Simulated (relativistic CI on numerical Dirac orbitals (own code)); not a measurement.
Method of calculation: Dirac-Coulomb-Breit CI, separate exchange-only KLI orbitals for each configuration, model QED, unscaled Slater integrals (own radial code, finite nucleus).

Configuration list (outside the closed core [Kr] 4d10 4f14): 5s²5p⁶5d¹⁰, 5s²5p⁶5d⁹5f, 5s²5p⁶5d⁹6s, 5s²5p⁶5d⁹5g, 5s²5p⁵5d¹⁰5f, 5s²5p⁶5d⁹6p, 5s²5p⁵5d¹⁰5g, 5s5p⁶5d¹⁰5f, 5s²5p⁶5d⁹6d, 5s²5p⁵5d¹⁰6s, 5s²5p⁶5d⁹7s, 5s²5p⁶5d⁹6f, 5s5p⁶5d¹⁰5g, 5s²5p⁵5d¹⁰6p, 5s²5p⁶5d⁹7p, 5s²5p⁶5d⁹6g, 5s²5p⁶5d⁹7d, 5p⁶5d¹⁰5f², 5p⁶5d⁹5f³, 5p⁶5d⁹5f²6s, 5p⁶5d⁹5f²5g, 5p⁵5d¹⁰5f³, 5p⁶5d⁹5f²6p, 5p⁵5d¹⁰5f²5g. Double excitations out of closed p, d and f shells are left out; levels of such configurations are missing from the list, as are those of other unlisted configurations, and high levels can miss mixing partners. These lack a partner that the ground configuration has and come out too high: 5s²5p⁶5d⁹6d, 5s²5p⁵5d¹⁰6s, 5s²5p⁶5d⁹7s, 5s²5p⁶5d⁹6f, 5s²5p⁵5d¹⁰6p.

At this charge energies of transitions that change n are usually good to better than 1 %, and those within a shell (Δn = 0) to a few per cent.

Outline of the computed level scheme of Db XXVIII. Lowest level of each configuration: 5s²5p⁶5d¹⁰ ¹S0 at 0.000 eV; 5s²5p⁶5d⁹5f ³P°0 at 164.575 eV; 5s²5p⁶5d⁹6s ³D3 at 178.411 eV; 5s²5p⁶5d⁹6p ³P°2 at 220.704 eV; 5s²5p⁵5d¹⁰5f ³D1 at 332.191 eV; 5s²5p⁶5d⁹5g ³D2 at 336.245 eV; 5s²5p⁶5d⁹6d ³S1 at 337.560 eV.

Some strong electric-dipole decays among the lowest 45 levels: 5s²5p⁶5d⁹5f ¹P°1 → 5s²5p⁶5d¹⁰ ¹S0 (7.8e+12 s⁻¹); 5s²5p⁶5d⁹6p ³D°1 → 5s²5p⁶5d¹⁰ ¹S0 (2.6e+12 s⁻¹); 5s²5p⁶5d⁹6p ¹P°1 → 5s²5p⁶5d¹⁰ ¹S0 (1.6e+12 s⁻¹); 5s²5p⁵5d¹⁰5f ³G4 → 5s²5p⁶5d⁹5f ³H°5 (5.3e+11 s⁻¹); 5s²5p⁶5d⁹6d ³G4 → 5s²5p⁶5d⁹6p ³F°3 (4.8e+11 s⁻¹); 5s²5p⁶5d⁹6d ³D2 → 5s²5p⁶5d⁹6p ³P°2 (3.7e+11 s⁻¹); 5s²5p⁶5d⁹5f ³D°1 → 5s²5p⁶5d¹⁰ ¹S0 (2.6e+11 s⁻¹); 5s²5p⁶5d⁹6d ³G4 → 5s²5p⁶5d⁹5f ³H°5 (2.6e+11 s⁻¹).

LS names give the leading component of a level, which can be under half, so a name can repeat, a term be missing and a line seem to break the LS rules.

Cost: the calculation behind this took 4.1 s (wall time) on one thread of AMD EPYC 9R45 (Zen 5). The host was shared, so the time is rough.
